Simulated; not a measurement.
The technetium ion Tc4+, 39 electrons, occupied as [Kr] 4d2.75 5d0.25 (fractional occupations, a model configuration). Calculated with a radial shooting solver on a logarithmic mesh with Libxc functionals: scalar-relativistic Kohn-Sham, SCAN, spin-polarised, spherical densities, finite nucleus; open shells are filled with parallel spins first (spin-orbit coupling, left out, can overturn this in heavy ions); meta-GGA in the generalised Kohn-Sham scheme; Fermi nuclear charge, rms radius 4.4112 fm.

Radial electron density D(r) = 4 pi r^2 rho(r):

| r (bohr) | D(r) (e/bohr) | spin D(r) |
|---|---|---|
| 0.002097 | 3.355 | -0.000112 |
| 0.002797 | 5.458 | -0.000182 |
| 0.003761 | 8.813 | -0.000293 |
| 0.005016 | 13.67 | -0.000453 |
| 0.006744 | 20.67 | -0.000683 |
| 0.008995 | 29.45 | -0.000972 |
| 0.01209 | 39.66 | -0.00132 |
| 0.01613 | 48.76 | -0.00166 |
| 0.02151 | 54.07 | -0.00201 |
| 0.02892 | 53.37 | -0.00246 |
| 0.03858 | 48.50 | -0.00296 |
| 0.05186 | 46.61 | -0.00174 |
| 0.06917 | 54.20 | 0.00961 |
| 0.093 | 65.95 | 0.0562 |
| 0.124 | 65.08 | 0.172 |
| 0.1668 | 49.63 | 0.372 |
| 0.2224 | 42.91 | 0.550 |
| 0.2967 | 50.96 | 0.504 |
| 0.3989 | 46.97 | 0.165 |
| 0.532 | 25.61 | -0.00433 |
| 0.7153 | 12.85 | 0.644 |
| 0.954 | 12.42 | 1.87 |
| 1.283 | 9.139 | 2.32 |
| 1.711 | 3.586 | 1.47 |
| 2.3 | 0.7585 | 0.503 |
| 3.068 | 0.1721 | 0.161 |
| 4.091 | 0.08227 | 0.0821 |
| 5.501 | 0.02183 | 0.0218 |
| 7.337 | 0.001665 | 0.00167 |

D(r) has 4 maxima, at r = 0.0241, 0.107, 0.329, 0.939 bohr, and minima at 0.0483, 0.212, 0.806 bohr, inside which lie 2.03, 11.07, 29.33 electrons.

The calculation behind this needed 0.25 s on one thread (processor not recorded).
